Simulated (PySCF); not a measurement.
Gas-phase reaction: F2 + 2 C2H2 (acetylene) + 2 C2F5 = 4 C2HF3

Energies from PySCF, thermal terms from the rigid-rotor harmonic-oscillator model, ideal gas at 1 bar. † marks an energy on the PBE0/def2-TZVP geometry and frequencies. MP2 freezes the core. Open shells (unrestricted): C2F5 (multiplicity 2); the rest are closed-shell singlets. C2F5: computed as isolated molecules; such fragments, hydroxides, amides, oligomers or adducts are transient or little studied in the gas. MP2 isn't extrapolated to the basis-set limit.

MP2/def2-SVP† gives ΔH°(298 K) = -631 kJ.

Problem. What do ωB97X-V/def2-TZVP†, ωB97M-V/def2-TZVP†, BLYP/def2-TZVP† give?

Solution. ωB97X-V/def2-TZVP†: -675 kJ; ωB97M-V/def2-TZVP†: -678 kJ; BLYP/def2-TZVP†: -670 kJ. For scale, ΔH°(298 K) is -631 kJ at this level, -678 kJ at ωB97M-V/def2-TZVP†, and runs from -799 to -547 kJ over the 18 levels computed.
